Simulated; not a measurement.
Start from `BO[SiH2]C` and change one atom or group to get `C[SiH2]O[SiH2]F`.

PBE0-D4/def2-TZVP geometries, multiplicity 1. Each molecule was computed in one conformer, which needn't be the lowest.

```
                                          property  `BO[SiH2]C`
                 LUMO energy (PBE/def2-TZVPP) / eV        -1.53
    zero-point energy (PBE0-D4/def2-TZVP) / kJ/mol        209.1
                HOMO energy (PBE0/def2-TZVPP) / eV        -8.31
             HOMO–LUMO gap (B3LYP/def2-TZVPP) / eV         7.35
size of the dipole moment (ωB97M-V/def2-TZVPP) / D         1.52
                LUMO energy (PBE0/def2-TZVPP) / eV        -0.52
```

(1) What does the change do to each property? (Estimate.)

Results:

(1) Computed: 
```
                                          property  `C[SiH2]O[SiH2]F`  shift
                 LUMO energy (PBE/def2-TZVPP) / eV              -0.48   1.05
    zero-point energy (PBE0-D4/def2-TZVP) / kJ/mol              208.2   -0.9
                HOMO energy (PBE0/def2-TZVPP) / eV              -8.76  -0.45
             HOMO–LUMO gap (B3LYP/def2-TZVPP) / eV               8.75   1.40
size of the dipole moment (ωB97M-V/def2-TZVPP) / D               0.85  -0.67
                LUMO energy (PBE0/def2-TZVPP) / eV               0.40   0.92
```

With PBE0 the HOMO falls by 0.45 eV and the LUMO rises by 0.92 eV, so the gap widens by about 1.37 eV. PBE moves the HOMO by -0.51 eV and ωB97M-V by -0.37 eV. The zero-point energy changes by -0.9 kJ/mol with +3 modes. Dipoles are sizes alone; their direction can turn.

B3LYP here is the variant with VWN-RPA as its local correlation; programs differ in this.

Wall times of runs on species here (11 to 12 atoms): PBE0-D4/def2-TZVPP single point (2 runs), 1.4 to 6 s each; B97M-V/def2-TZVPP single point (2 runs), 3.6 to 17 s each; wB97M-V/def2-TZVPP single point (2 runs), 4.8 to 22 s each; PBE0-D4/def2-TZVP relaxation (2 runs), 19 s to 4 min each; PBE0-D4/def2-TZVP vibrational analysis (2 runs), 63 s to 4.7 min each. They ran on 2 to 4 threads of AMD EPYC 9R45 or Arm Neoverse N1. The hosts were shared with other jobs. The program was a development build.
